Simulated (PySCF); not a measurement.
How the electrostatic solvation energy scales with the dielectric constant

System: H5ClSi2, singlet, at a GFN2-xTB geometry. Level: PySCF with PBE/cc-pVDZ. Sums are taken with unrounded values, so a last digit can differ.

IEF-PCM at a fixed geometry gives E(solvent) - E(gas) = -0.87 kcal/mol in acetonitrile (ε = 35.688). Other solvents: dichloromethane (ε = 8.93), chloroform (ε = 4.7113).

**Question.** Estimate the other solvents by scaling with f(ε) = (ε - 1)/(2ε + 1) (Onsager, for a dipole).

**Answer.** f = 0.4793 for acetonitrile; each estimate is -0.87 × f(ε)/0.4793.
| solvent | f(ε) | estimate (kcal/mol) | IEF-PCM run (kcal/mol) |
|---|---|---|---|
| dichloromethane | 0.4205 | -0.77 | -0.76 |
| chloroform | 0.3561 | -0.65 | -0.63 |
The scaling leaves out higher multipoles, the cavity's shape and the solute's polarisation. Cavity and dispersion terms are in neither column.
